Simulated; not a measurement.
Two isomers of C2H4FNOSi: A = `CO[SiH](F)C#N`, B = `OC(F)=C=N[SiH3]`.

Program: an electronic-structure code. Geometries: PBE0-D4/def2-TZVP. ΔE: electronic, gas phase. CCSD(T)/CBS adds triple-zeta CCSD(T) − MP2 to the extrapolated MP2 energy (def2 sets, frozen cores). Functionals use def2-TZVPP. B3LYP here is the variant with VWN-RPA as its local correlation; programs differ in this. One conformer a species, not always the lowest.

A:

```xyz
10

C    -1.3342    0.4326   -0.7172
O    -0.1853   -0.3692   -0.9375
Si    0.9050   -0.8449    0.1415
F     0.3183   -1.8779    1.1914
C     1.4217    0.6187    1.1534
N     1.7345    1.5560    1.7444
H    -1.6861    0.7823   -1.6871
H    -1.0976    1.2977   -0.0912
H    -2.1226   -0.1538   -0.2402
H     2.0464   -1.4416   -0.5576
```

B:

```xyz
10

O    -0.7555   -2.2163    1.2922
C    -1.1897   -1.2540    0.4596
F    -2.2449   -1.5858   -0.3092
C    -0.5934   -0.0969    0.2955
N    -0.0737    0.9980    0.2000
Si    1.2786    1.4860   -0.8071
H    -1.3360   -2.2706    2.0617
H     1.8068    0.3674   -1.6318
H     2.3241    1.9916    0.1120
H     0.7837    2.5806   -1.6730
```

Q: Which isomer does CCSD(T)/CBS put lower? Give the gap. (Best estimate.)

A: Computed: A, by 111.8 kcal/mol.

Q: Give E(B) − E(A) in kcal/mol with r2SCAN-D4, B3LYP, ωB97M-V, PBE0-D4, PBE-D4, MP2/def2-TZVPP, B3LYP-D4. (Estimate.)

A: The calculation gave: r2SCAN-D4 101.2, B3LYP 101.9, ωB97M-V 106.4, PBE0-D4 98.3, PBE-D4 92.9, MP2/def2-TZVPP 116.0, B3LYP-D4 102.4. None reverses the order clearly.

Largest T1 diagnostic: 0.014.

From PBE to PBE0 (25 % exact exchange), in def2-TZVPP and without D4, E(B) − E(A) moves by +5.4 kcal/mol.

Wall-clock times of runs on species here (10 atoms): PBE-D4/def2-TZVPP single point (2 runs), 2 to 2.5 s each; B3LYP-D4/def2-TZVPP single point (2 runs), 3.7 to 4.7 s each; r2SCAN-D4/def2-TZVPP single point (2 runs), 3.9 to 5.5 s each; wB97M-V/def2-TZVPP single point (2 runs), 10 to 12 s each; PBE0-D4/def2-TZVP relaxation (2 runs), 34 to 35 s each; CCSD(T)/def2-TZVPP single point (2 runs), 3 to 3.6 min each. They ran on 4 threads of Arm Neoverse V1 or Arm Neoverse V2. The hosts were shared, and the program was a development build.
